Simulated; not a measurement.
Lr II, configuration [Rn] 5f14 7s2. Method: scalar-relativistic Kohn-Sham, PBE, spin-unpolarised, spherical densities, finite nucleus; Fermi nuclear charge, rms radius 5.95 fm (estimated from 0.836 A^(1/3) + 0.57 fm); hard spherical wall at 5 bohr; computed with a radial shooting solver on a logarithmic mesh with Libxc functionals.

Normalised radial functions P(r) = r R(r), r in bohr:

```
   r/bohr * 6p, o 5f, + 6d (the largest magnitude, 1.09, reaches the edge; | marks zero, & curves that meet)
  0.00118                             &
 0.001586                             &
 0.002115                             &
 0.002844                             &
 0.003793                             &*
   0.0051                             &*
 0.006856                             & *
 0.009145                             & *
   0.0123                             &  *
  0.01653                             &   *
  0.02205                             o+  *
  0.02964                             o+  *
  0.03985                             |o+*
  0.05315                            *| o+
  0.07146                         *   |   &
  0.09532                       *     |  +   o
   0.1281                          *  +          o
   0.1723                          +  |    *        o
   0.2298                        +    |        *   o
    0.309                           + | *  o
   0.4154                    *o       |   +
    0.554        o         *          |      +
   0.7449  o                          | * +
    1.001     o                  +    |                 *
    1.336            o   +            |                       *
    1.796            +       o        |                 *
    2.395            +            o   |         *
     3.22                 +         o |  *
    4.329                         +   o*
```

6p: eigenvalue -36.015 eV, 4 radial nodes at r = 0.0510, 0.145, 0.327, 0.721 bohr, <r> = 1.51 bohr, 90 % of the charge inside 2.19 bohr. 5f: eigenvalue -17.926 eV, 1 radial node at r = 0.350 bohr, <r> = 0.991 bohr, 90 % of the charge inside 1.58 bohr. 6d (empty): eigenvalue -5.931 eV, 3 radial nodes at r = 0.133, 0.345, 0.856 bohr, <r> = 2.32 bohr, 90 % of the charge inside 3.41 bohr.

Time and hardware: the run behind this took 0.19 s of wall time on one thread (processor not recorded).
